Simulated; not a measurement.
Results of a calculation; reference values are marked as such.
The bohrium ion Bh2+ inside a hard spherical wall (all orbitals vanish at R), configuration held at [Rn] 5f14 6d4 7s1 and not refilled when levels cross. Level of theory: scalar-relativistic Kohn-Sham, LDA (Slater exchange, Perdew-Wang correlation), spin-polarised, spherical densities, finite nucleus; open shells are filled with parallel spins first (spin-orbit coupling, left out, can overturn this in heavy ions); Fermi nuclear charge, rms radius 5.97 fm (estimated from 0.836 A^(1/3) + 0.57 fm) (a radial shooting solver on a logarithmic mesh with Libxc functionals). Eigenvalues in eV for spin up, with the zero of energy where the potential of the charges vanishes at infinity; a dash marks a level that is unbound or too diffuse for the functional's potential to be trusted. A positive occupied level is held by the wall or, in an anion where self-interaction has pushed it up, behind a barrier. The pressure on the wall is -dE/dV.

R (bohr)  E (hartree)  kinetic (hartree)    e(6p)    e(5f)    e(7s)    e(6d)  e(7p, empty)  e(7d, empty)  pressure (GPa)
free      -41459.3343          52853.757  -63.347  -55.246  -24.101  -22.937       -14.398        -6.717               0
20        -41459.3343          52853.757  -63.347  -55.246  -24.101  -22.937       -14.398        -6.717        < 0.0001
15        -41459.3343          52853.757  -63.347  -55.246  -24.101  -22.937       -14.398        -6.716        < 0.0001
12        -41459.3343          52853.757  -63.347  -55.246  -24.101  -22.937       -14.398        -6.691        < 0.0001
8         -41459.3343          52853.758  -63.345  -55.243  -24.098  -22.934       -14.366        -5.958         0.00422
4         -41459.1291          52855.206  -60.775  -52.353  -20.103  -20.215        -5.221        16.355            57.1
3         -41457.8863          52861.695  -54.040  -44.554   -3.766  -11.007        22.423        59.675             774
1.5       -41394.3815          53118.323   93.131   68.188   374.04   191.53        492.07        608.49          221000

Run times: 8 timed runs behind this needed 0.33 to 0.42 s of wall time each (median 0.38 s), on one thread (processor not recorded).
